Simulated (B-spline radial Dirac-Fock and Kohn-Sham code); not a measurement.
# Form factor and incoherent scattering function of U³⁰⁺

System: the U³⁰⁺ ion, configuration 1s2 2s2 2p6 3s2 3p6 3d10 4s2 4p6 4d10 4f14 5s2.

Input of the calculation (task.json; shells as n, l, electrons):

```json
{"items": [{
  "Z": 92,
  "q": 30,
  "cfg": [[1, 0, 2], [2, 0, 2], [2, 1, 6], [3, 0, 2], [3, 1, 6], [3, 2, 10], [4, 0, 2], [4, 1, 6], [4, 2, 10], [4, 3, 14], [5, 0, 2]],
  "A": 238,
  "rrms": 5.8571,
  "do": ["scatter"],
  "s": [0.0, 0.05, 0.1, 0.15, 0.2, 0.25, 0.3, 0.35, 0.4, 0.45, 0.5, 0.6, 0.7, 0.8, 0.9, 1.0, 1.1, 1.2, 1.4, 1.6, 1.8, 2.0, 2.5, 3.0, 3.5, 4.0, 5.0, 6.0],
  "pz": [0, 0.1, 0.14, 0.19, 0.27, 0.37, 0.51, 0.71, 0.98, 1.4, 1.9, 2.6, 3.6, 5.0, 6.9, 9.6, 13.0, 18.0, 25.0, 35.0, 49.0],
  "hv_scatter": [2000, 5000, 10000, 17479.3, 20000, 30000, 50000, 100000]
}]}
```

Run with: `python xray_run.py task.json out`

Method: Dirac-Fock orbitals of the configuration average with a finite nucleus. Computed with a B-spline atomic structure program. f₀ is the Fourier transform of the spherical electron density, S the Waller-Hartree incoherent function, and s = sin θ/λ. The electron scattering factor follows from the Mott-Bethe formula f_e = 0.023934 Å⁻¹·(Z − f₀)/s².

```
s (Å⁻¹)      f₀       S  f_e (Å)
      0  62.000   0.000        –
   0.05  61.897   0.090  288.195
    0.1  61.590   0.356   72.784
   0.15  61.083   0.788   32.888
    0.2  60.385   1.369   18.917
   0.25  59.507   2.079   12.443
    0.3  58.464   2.893    8.918
   0.35  57.270   3.790    6.786
    0.4  55.943   4.745    5.394
   0.45  54.501   5.739    4.432
    0.5  52.965   6.757    3.737
    0.6  49.683   8.815    2.813
    0.7  46.245  10.859    2.235
    0.8  42.783  12.867    1.841
    0.9  39.405  14.830    1.554
      1  36.193  16.740    1.336
    1.1  33.205  18.586    1.163
    1.2  30.474  20.355    1.023
    1.4  25.832  23.638    0.808
    1.6  22.238  26.596    0.652
    1.8  19.540  29.302    0.535
      2  17.540  31.821    0.446
    2.5  14.374  37.395    0.297
      3  12.255  41.798    0.212
    3.5  10.378  45.074    0.159
      4   8.699  47.547    0.125
      5   6.331  51.125    0.082
      6   5.135  53.623    0.058
```

f₀ starts at the number of electrons, 62, and has fallen to half at s ≈ 1.18 Å⁻¹. The sum of ⟨r²⟩ over the electrons is 5.601 bohr². For an ion f_e diverges as s goes to zero, because of the net charge.
